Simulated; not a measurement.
Reactions of `C[Si]C`.

Isolated molecules relaxed with PBE0-D4/def2-TZVP; ΔE leaves out vibrations. CCSD(T)/CBS adds triple-zeta CCSD(T) − MP2 to the extrapolated MP2 energy (def2 sets, frozen cores). This one scheme is used for every species, atoms too. Functionals use def2-TZVPP. Open shells (•) are unrestricted, without spin–orbit coupling. Spin–orbit coupling would lower the free atoms: a little for C, Si. Bonds to Br are less sure, by a few kJ/mol each and by 10 to 20 or more in all where they break to atoms, as the def2 sets lack core-valence functions. Scalar relativity is left out up to krypton. Each species was taken in one conformer, which may not be the lowest.

```csv
reaction,CCSD(T)/CBS(def2) (kcal/mol)
`C[Si]C` + `[NH2][Al]([Cl])[Cl]` → `C[NH][Al]([Cl])[Cl]` + `C[SiH]`,21.1
`C[Si]C` + HBr → `C[Si]Br` + CH₄,-36.0
`C[Si]C` → 2 C• + 6 H• + Si•,?
`C[Si]C` + H₂S → `C[Si]S` + CH₄,-31.2
`C[Si]C` + HCl → `C[Si]Cl` + CH₄,-35.4
```

(1) Fill in the missing values. (Estimate.)

Largest T1 diagnostic: 0.014, for `C[Si]S`.

Answers

(1) The program gave: `C[Si]C` → 2 C• + 6 H• + Si•: +763.9 kcal/mol.

Wall-clock times of runs on species here (2 to 9 atoms): PBE0-D4/def2-TZVPP single point (11 runs), 0.2 to 4.4 s each; PBE0-D4/def2-TZVP vibrational analysis (11 runs), 1.5 s to 1.8 min each. They ran on 2 to 4 threads of AMD EPYC 7R13 or Arm Neoverse V2 (where recorded). Some hosts were shared, so the times are rough. The program was a development build.
